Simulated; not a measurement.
One molecule, several partners

C₃H₆ (SMILES C1CC1) beside different partners, each pair relaxed from a docking trial to one local arrangement, named by its closest contact against the van der Waals radii; a more strongly bound one may exist. Pairs that react, share a proton or have a doubtful reference are left out. Counterpoise interaction energies from the frozen fragments; negative means bound. Gas-phase electronic energies, without zero-point energy, by CCSD(T) at an estimated basis limit (MP2 extrapolated from triple and quadruple zeta, plus CCSD(T) − MP2 in triple zeta); the program, def2-TZVPPD and QZVPPD, frozen cores, core potentials past krypton, on PBE0-D4/def2-TZVP (TZVPD for anions) structures. Extrapolation: Hartree–Fock as exp(−7.88 √X), correlation as X^−2.97.

| partner | closest contact, atom of C₃H₆ first (Å) | Hartree–Fock limit (kcal/mol) | interaction energy (kcal/mol) |
| --- | --- | --- | --- |
| F⁻ | H···F 2.35 | -8.63 | -11.74 |
| CH₃I (SMILES CI) | C···H 2.80 | 0.92 | -2.63 |
| HF | C···H 2.13 | -1.95 | ? |
| OH⁻ | H···O 1.87 | -6.90 | -10.26 |
| Cl⁻ | H···Cl 2.91 | -3.34 | -7.25 |
| HCl | C···H 2.30 | 0.09 | -3.27 |

Task: What is the interaction energy with HF? (An estimate is asked for; the value comes from the calculation.)

Result: Computed: -4.65 kcal/mol. It counts from the two fragments frozen as in the pair.

No T1 diagnostic of these runs exceeds 0.026. The filled d shells of I are correlated in sets not built for that, so values that involve them are less sure.

For scale, one of the runs: CCSD(T)/def2-TZVPPD, 360 basis functions (an equivalent command: `dft run in.yaml --threads 3 --backend cuda`). The run took 10 s on 3 CPU threads and a share of one NVIDIA H100 (shared host), with 0.87 GiB of host memory at its peak.
